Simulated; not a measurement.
Np XXVIII, 66 electrons, occupied as [Kr] 4d10 4f14 5s2 5p4 (the NIST ground configuration).

Calculated with a radial shooting solver on a logarithmic mesh with Libxc functionals: Dirac Kohn-Sham, PBE, spin-unpolarised, spherical densities, point nucleus; open shells are shared between the two j in proportion to 2j + 1.

Energy parts (Ry):
part                        energy
total                  -57160.5071
kinetic                 70714.4622
electron-nucleus      -144613.5097
Hartree                 17659.2574
exchange-correlation     -920.7170

Orbitals (lengths in bohr, moments of r in powers of bohr; <r^-3> diverges for s and p1/2):
| orbital | occ. | eigenvalue (Ry) | <r^-3> |
|---|---|---|---|
| 1s1/2 | 2 | -8795.520 | - |
| 2s1/2 | 2 | -1692.522 | - |
| 2p1/2 | 2 | -1634.123 | - |
| 2p3/2 | 4 | -1336.893 | 36770 |
| 3s1/2 | 2 | -467.3010 | - |
| 3p1/2 | 2 | -440.9002 | - |
| 3p3/2 | 4 | -372.0456 | 9187 |
| 3d3/2 | 4 | -330.7164 | 1638 |
| 3d5/2 | 6 | -316.8145 | 1253 |
| 4s1/2 | 2 | -157.0304 | - |
| 4p1/2 | 2 | -145.0887 | - |
| 4p3/2 | 4 | -126.7674 | 2482 |
| 4d3/2 | 4 | -107.8712 | 418.6 |
| 4d5/2 | 6 | -104.4731 | 312.1 |
| 4f5/2 | 6 | -79.65269 | 78.91 |
| 4f7/2 | 8 | -78.73594 | 73.87 |
| 5s1/2 | 2 | -70.32855 | - |
| 5p1/2 | 1.33333 | -65.31883 | - |
| 5p3/2 | 2.66667 | -59.85048 | 763.7 |

The highest occupied level is 5p3/2 at -814.31 eV. Summed over all electrons, <r^2> = 7.478 bohr^2, which gives a Langevin (diamagnetic) susceptibility term of -5.92 x 10^-6 cm^3/mol. For comparison, the ionisation energy in NIST's Atomic Spectra Database is 850 eV (theoretical). In exact Kohn-Sham theory the highest level is minus the ionisation energy; the functional's error, spin-orbit coupling or QED terms that a run lacks, the filling of open shells and the uncertainty of a tabulated value can all part the two.

Beside tabulated values, note that spin-unpolarised runs miss the spin-polarisation part of the exchange energy of open shells.

Run time: the calculation behind this took 0.19 s (wall time) on one thread (processor not recorded).
